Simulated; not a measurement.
`[CH3][Al]([F])[O][GeH3]` + `BC` → `C[BH][Al]([CH3])[F]` + `[OH][GeH3]`  (formal exchange of groups at the Al–O bond)

Gas-phase electronic energies from the program, PBE0-D4/def2-TZVP geometries. CBS: MP2 limit from def2 TZ/QZ plus the TZ coupled-cluster correction, frozen cores. This one scheme is used for every species. Functionals use def2-TZVPP. B3LYP here is the variant with VWN-RPA as its local correlation; programs differ in this. For Ge outer-core shells are correlated without core-valence functions, which leaves a few kJ/mol of doubt a bond. Scalar relativity is left out up to krypton. Each species was taken in one conformer, which may not be the lowest.

```tsv
level	ΔE (kcal/mol)	difference from CCSD(T)/CBS
PBE-D4	40.9	-5.3
PBE0-D4	42.8	-3.4
B3LYP-D4	46.5	0.3
ωB97X-V	45.5	-0.7
B2PLYP	47.6	1.4
r2SCAN	46.1	-0.1
PBE0	42.6	-3.6
B3LYP	46.1	-0.1
MP2/def2-TZVPP	49.0	2.8
CCSD/def2-TZVPP	47.2	1.0
CCSD(T)/def2-TZVPP	46.7	0.5
HF/def2-QZVPP	51.1	4.9
SCS-MP2/def2-QZVPP	48.9	2.7
HF/CBS(def2)	51.1	4.9
MP2/CBS(def2)	48.4	2.2
CCSD/CBS(def2)	46.7	0.5
CCSD(T)/CBS	46.2	0
```

Largest T1 diagnostic among the species: 0.012.

From PBE to PBE0 (25 % exact exchange), in def2-TZVPP and without D4, ΔE moves by +1.9 kcal/mol. In def2-TZVPP, CCSD(T) changes the Hartree–Fock value by −4.0 kcal/mol (the triples alone add −0.5 kcal/mol) and MP2 changes it by −1.8 kcal/mol.

CCSD(T)/CBS has its own doubt, a few kJ/mol and more with outer-core shells, so smaller differences from it don't rank the levels.

Wall-clock times of runs on species here (6 to 12 atoms): PBE-D4/def2-TZVPP single point (4 runs), 0.4 to 3.3 s each; CCSD(T)/def2-TZVPP single point (4 runs), 2.5 s to 6 min each. They ran on 2 to 4 threads of various AMD EPYC, Arm Neoverse and Intel Xeon processors (where recorded). Some hosts were shared, and the program was a development build.
